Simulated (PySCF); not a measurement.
Indirect couplings

Cartesian coordinates in Å; atom numbers follow the order of the lines, from 1:
```xyz
17

C     1.4934   -1.3278    1.0811
C     0.8330   -0.5479    0.2039
C     1.4545    0.7181   -0.1902
C     1.0579    1.6534   -1.0562
F    -0.0857    1.5926   -1.7677
C    -0.5221   -0.9393   -0.3267
B    -1.6757   -0.1577    0.4425
O    -2.0698    1.1072    0.1338
O    -2.2824   -0.7871    1.4832
H     2.4602   -1.0281    1.4938
H     1.0791   -2.2834    1.4109
H     2.4096    0.9503    0.2902
H     1.6149    2.5669   -1.2736
H    -0.6713   -2.0160   -0.1650
H    -0.5819   -0.7468   -1.4089
H    -1.5908    1.4670   -0.6211
H    -2.9397   -0.2164    1.8973
```

Indirect spin–spin couplings were computed at B3LYP/pcJ-1 (spin–dipole term only in couplings to heteroatoms) (PySCF) on a PBE0-D3(BJ)/def2-SVP structure, for the isolated molecule, without vibrational or relativistic corrections. Couplings are averaged over pairs made equivalent by symmetry, fast rotation or ring inversion, so a value needn't be that of the named pair in this geometry, while other rotamers aren't included; one pair stands for each set, and the list holds a selection of those of at least 0.8 Hz over up to four bonds, among pairs with at least one F or B or H atom (others weren't computed). One-bond C–F couplings come out tens of Hz too large with common functionals.

Isotopes: 13C, 19F, 1H, 17O, 11B. Couplings to quadrupolar nuclei such as 17O and 33S are rarely resolved in practice.

```json
{"pair": "C1, H10", "bonds": "1", "J (Hz)": "166.8"}
{"pair": "C1, H11", "bonds": "1", "J (Hz)": "170.9"}
{"pair": "C3, H12", "bonds": "1", "J (Hz)": "162.1"}
{"pair": "C4, F5", "bonds": "1", "J (Hz)": "-330.7"}
{"pair": "C4, H13", "bonds": "1", "J (Hz)": "?"}
{"pair": "C6, B7", "bonds": "1", "J (Hz)": "67.0"}
{"pair": "C6, H14", "bonds": "1", "J (Hz)": "129.7"}
{"pair": "B7, O8", "bonds": "1", "J (Hz)": "?"}
{"pair": "O8, H16", "bonds": "1", "J (Hz)": "-83.1"}
{"pair": "C2, B7", "bonds": "2", "J (Hz)": "-4.1"}
{"pair": "C3, F5", "bonds": "2", "J (Hz)": "-5.4"}
{"pair": "C4, H12", "bonds": "2", "J (Hz)": "?"}
{"pair": "B7, H14", "bonds": "2", "J (Hz)": "-8.6"}
{"pair": "B7, H16", "bonds": "2", "J (Hz)": "?"}
{"pair": "H14, H15", "bonds": "2", "J (Hz)": "?"}
{"pair": "C3, B7", "bonds": "3", "J (Hz)": "1.0"}
{"pair": "C3, H14", "bonds": "3", "J (Hz)": "5.4"}
{"pair": "F5, H12", "bonds": "3", "J (Hz)": "47.7"}
{"pair": "C6, H10", "bonds": "3", "J (Hz)": "?"}
{"pair": "C6, H16", "bonds": "3", "J (Hz)": "4.2"}
{"pair": "O8, H17", "bonds": "3", "J (Hz)": "?"}
{"pair": "H12, H13", "bonds": "3", "J (Hz)": "6.8"}
{"pair": "C4, B7", "bonds": "4", "J (Hz)": "-1.0"}
{"pair": "C4, H10", "bonds": "4", "J (Hz)": "-1.2"}
{"pair": "F5, C6", "bonds": "4", "J (Hz)": "?"}
{"pair": "H11, H14", "bonds": "4", "J (Hz)": "-1.5"}
```

Problem. Estimate the withheld couplings, with signs.

Solution. 
- 1J(C4,H13) = 215.4 Hz (bond length 1.092 Å, sp2 carbon)
- 1J(B7,O8) = -7.8 Hz (mean over equivalent pairs that range from -8.9 to -6.8 Hz in this conformer)
- 2J(C4,H12) = 10.7 Hz (angle at C3 113°)
- 2J(B7,H16) = -4.0 Hz (mean over equivalent pairs that range from -5.6 to -2.5 Hz in this conformer)
- 2J(H14,H15) = -12.4 Hz (angle at C6 108°)
- 3J(C6,H10) = 9.5 Hz (dihedral angle 178°)
- 3J(O8,H17) = -1.5 Hz (dihedral angle 1°)
- 4J(F5,C6) = 3.7 Hz

The B3LYP/pcJ-1 indirect spin-spin coupling run behind this (17 atoms in its input) took 1.7 min of wall time on one thread of Arm Neoverse V1, with a peak memory of 1.4 GiB. The host was shared with other jobs, which can slow a run.
